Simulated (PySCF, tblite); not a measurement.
Parent: `[CH2:1]=[CH:2][N:3]1[CH2:4][CH2:5][CH2:6][NH:7]1` with C1–C2–N3–C4 156°, C2–N3–C4–C5 -163°, N3–C4–C5–C6 -6°, C4–C5–C6–N7 28°, C5–C6–N7–N3 -39°, C5H10N2.

Structures optimised with GFN2-xTB, isolated species. One conformer each, not checked by frequencies here.

```
coordinate of the parent    value
                   C1=C2  1.329 Å
                   C2–N3  1.372 Å
                   N3–C4  1.464 Å
                   C4–C5  1.535 Å
                   C5–C6  1.543 Å
                   C6–N7  1.450 Å
                   N3–N7  1.412 Å
                C1–C2–N3   125.6°
                C2–N3–C4   121.0°
                C2–N3–N7   118.7°
                C4–N3–N7   110.6°
                N3–C4–C5   104.0°
                C4–C5–C6   102.6°
                C5–C6–N7   105.3°
                N3–N7–C6   102.6°
```

How does the shared frame change in `[CH2:1]=[CH:2][N:3]1[CH2:4][CH2:5][CH2:6][N:7]1[CH:8]([CH3:9])[CH3:10]` with C1–C2–N3–C4 26°, C6–N7–C8–C9 73°, C2–N3–C4–C5 145°, N3–C4–C5–C6 -18°, C4–C5–C6–N7 29°, C5–C6–N7–C8 96°, C8H16N2? Atoms pair as C1 = C1, C2 = C2, N3 = N3, C4 = C4, C5 = C5, C6 = C6, N7 = N7 (parent first).

```csv
parent,relative,value in the relative,change
C1=C2,C1=C2,1.331 Å,+0.002
C2–N3,C2–N3,1.371 Å,-0.001
N3–C4,N3–C4,1.454 Å,-0.010
C4–C5,C4–C5,1.532 Å,-0.003
C5–C6,C5–C6,1.537 Å,-0.006
C6–N7,C6–N7,1.452 Å,+0.002
N3–N7,N3–N7,1.419 Å,+0.007
C1–C2–N3,C1–C2–N3,125.9°,+0.3
C2–N3–C4,C2–N3–C4,120.9°,-0.1
C2–N3–N7,C2–N3–N7,116.9°,-1.8
C4–N3–N7,C4–N3–N7,112.1°,+1.5
N3–C4–C5,N3–C4–C5,105.0°,+1.0
C4–C5–C6,C4–C5–C6,102.4°,-0.2
C5–C6–N7,C5–C6–N7,106.1°,+0.8
N3–N7–C6,N3–N7–C6,105.4°,+2.8
```

Of the parent's bonds, N3–C4 changes most (-0.010 Å). Bonds of the relative outside the shared frame: N7–C8 1.465, C8–C9 1.527, C8–C10 1.532 Å. Point group C1 → C1.

How does the shared frame change in `[CH2:1]=[CH:2][N:3]1[CH2:4][CH2:5][CH2:6][N:7]1[CH2:8][CH3:9]` with C1–C2–N3–C4 25°, C6–N7–C8–C9 83°, C2–N3–C4–C5 143°, N3–C4–C5–C6 -20°, C4–C5–C6–N7 33°, C5–C6–N7–C8 88°, C7H14N2? Atoms pair as C1 = C1, C2 = C2, N3 = N3, C4 = C4, C5 = C5, C6 = C6, N7 = N7 (parent first).

| parent | relative | value in the relative | change |
| --- | --- | --- | --- |
| C1=C2 | C1=C2 | 1.330 Å | +0.001 |
| C2–N3 | C2–N3 | 1.372 Å | 0.000 |
| N3–C4 | N3–C4 | 1.457 Å | -0.007 |
| C4–C5 | C4–C5 | 1.532 Å | -0.003 |
| C5–C6 | C5–C6 | 1.537 Å | -0.006 |
| C6–N7 | C6–N7 | 1.454 Å | +0.004 |
| N3–N7 | N3–N7 | 1.418 Å | +0.006 |
| C1–C2–N3 | C1–C2–N3 | 126.1° | +0.5 |
| C2–N3–C4 | C2–N3–C4 | 121.1° | +0.1 |
| C2–N3–N7 | C2–N3–N7 | 116.7° | -2.0 |
| C4–N3–N7 | C4–N3–N7 | 111.7° | +1.1 |
| N3–C4–C5 | N3–C4–C5 | 104.6° | +0.6 |
| C4–C5–C6 | C4–C5–C6 | 101.9° | -0.7 |
| C5–C6–N7 | C5–C6–N7 | 105.0° | -0.3 |
| N3–N7–C6 | N3–N7–C6 | 104.6° | +2.0 |

Of the parent's bonds, N3–C4, C5–C6 and N3–N7 change most and about equally (-0.007 to +0.006 Å). Bonds of the relative outside the shared frame: N7–C8 1.462, C8–C9 1.523 Å. Point group C1 → C1.

How does the shared frame change in `[CH2:1]=[CH:2][CH2:3][N:4]1[CH2:5][CH2:6][CH2:7][N:8]1[CH:9]=[CH2:10]` with C1–C2–C3–N4 138°, C2–C3–N4–C5 -71°, C7–N8–C9–C10 -26°, C3–N4–C5–C6 -86°, N4–C5–C6–C7 -32°, C5–C6–C7–N8 18°, C6–C7–N8–C9 -143°, C8H14N2? Atoms pair as C1 = C10, C2 = C9, N3 = N8, C4 = C7, C5 = C6, C6 = C5, N7 = N4 (parent first).

```json
{"parent": "C1=C2", "relative": "C10=C9", "value in the relative": "1.330 Å", "change": "+0.001"}
{"parent": "C2–N3", "relative": "C9–N8", "value in the relative": "1.371 Å", "change": "-0.001"}
{"parent": "N3–C4", "relative": "N8–C7", "value in the relative": "1.457 Å", "change": "-0.007"}
{"parent": "C4–C5", "relative": "C7–C6", "value in the relative": "1.534 Å", "change": "-0.001"}
{"parent": "C5–C6", "relative": "C6–C5", "value in the relative": "1.537 Å", "change": "-0.006"}
{"parent": "C6–N7", "relative": "C5–N4", "value in the relative": "1.455 Å", "change": "+0.005"}
{"parent": "N3–N7", "relative": "N8–N4", "value in the relative": "1.415 Å", "change": "+0.003"}
{"parent": "C1–C2–N3", "relative": "C10–C9–N8", "value in the relative": "126.2°", "change": "+0.6"}
{"parent": "C2–N3–C4", "relative": "C9–N8–C7", "value in the relative": "121.7°", "change": "+0.7"}
{"parent": "C2–N3–N7", "relative": "C9–N8–N4", "value in the relative": "117.0°", "change": "-1.7"}
{"parent": "C4–N3–N7", "relative": "C7–N8–N4", "value in the relative": "111.7°", "change": "+1.1"}
{"parent": "N3–C4–C5", "relative": "N8–C7–C6", "value in the relative": "104.6°", "change": "+0.6"}
{"parent": "C4–C5–C6", "relative": "C7–C6–C5", "value in the relative": "102.0°", "change": "-0.6"}
{"parent": "C5–C6–N7", "relative": "C6–C5–N4", "value in the relative": "105.0°", "change": "-0.3"}
{"parent": "N3–N7–C6", "relative": "N8–N4–C5", "value in the relative": "104.7°", "change": "+2.1"}
```

Of the parent's bonds, N3–C4 and C5–C6 change most and about equally (-0.007 to -0.006 Å). Bonds of the relative outside the shared frame: C1=C2 1.320, C2–C3 1.495, C3–N4 1.465 Å. Point group C1 → C1.

How does the shared frame change in `[CH2:1]=[CH:2][N:3]1[CH2:4][CH2:5][CH2:6][N:7]1[CH2:8][CH2:9][CH3:10]` with C1–C2–N3–C4 25°, C6–N7–C8–C9 84°, N7–C8–C9–C10 174°, C2–N3–C4–C5 143°, N3–C4–C5–C6 -19°, C4–C5–C6–N7 33°, C5–C6–N7–C8 87°, C8H16N2? Atoms pair as C1 = C1, C2 = C2, N3 = N3, C4 = C4, C5 = C5, C6 = C6, N7 = N7 (parent first).

| parent | relative | value in the relative | change |
| --- | --- | --- | --- |
| C1=C2 | C1=C2 | 1.330 Å | +0.001 |
| C2–N3 | C2–N3 | 1.372 Å | 0.000 |
| N3–C4 | N3–C4 | 1.457 Å | -0.007 |
| C4–C5 | C4–C5 | 1.532 Å | -0.003 |
| C5–C6 | C5–C6 | 1.537 Å | -0.006 |
| C6–N7 | C6–N7 | 1.454 Å | +0.004 |
| N3–N7 | N3–N7 | 1.418 Å | +0.006 |
| C1–C2–N3 | C1–C2–N3 | 126.3° | +0.7 |
| C2–N3–C4 | C2–N3–C4 | 121.4° | +0.4 |
| C2–N3–N7 | C2–N3–N7 | 116.7° | -2.0 |
| C4–N3–N7 | C4–N3–N7 | 111.7° | +1.1 |
| N3–C4–C5 | N3–C4–C5 | 104.6° | +0.6 |
| C4–C5–C6 | C4–C5–C6 | 101.9° | -0.7 |
| C5–C6–N7 | C5–C6–N7 | 105.0° | -0.3 |
| N3–N7–C6 | N3–N7–C6 | 104.5° | +1.9 |

Of the parent's bonds, N3–C4, C5–C6 and N3–N7 change most and about equally (-0.007 to +0.006 Å). Bonds of the relative outside the shared frame: N7–C8 1.461, C8–C9 1.527, C9–C10 1.523 Å. Point group C1 → C1.

The numbers are calculated, not measured.
